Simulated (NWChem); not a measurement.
```tsv
	SMILES	formula	geometry optimised at
A	[TiH2]([NH2])[NH2]	TiN2H6	PBE0/def2-SVP
B	[F][Sr][SH]	SrHSF	PBE0/def2-SVP
C	[F][Ca][SH]	CaHSF	PBE0/def2-SVP
D	[F][Be][SH]	BeHSF	PBE0/def2-SVP
```

Question: Rank by vertical ionisation energy (ΔSCF), lowest first, as NWChem gives it at PBE/def2-SVP; def2 core potentials past Kr. Flexible species stand in one conformer each, which need not be the lowest.

Answer: B (8.36 eV), C (8.66 eV), A (9.09 eV), D (10.44 eV)
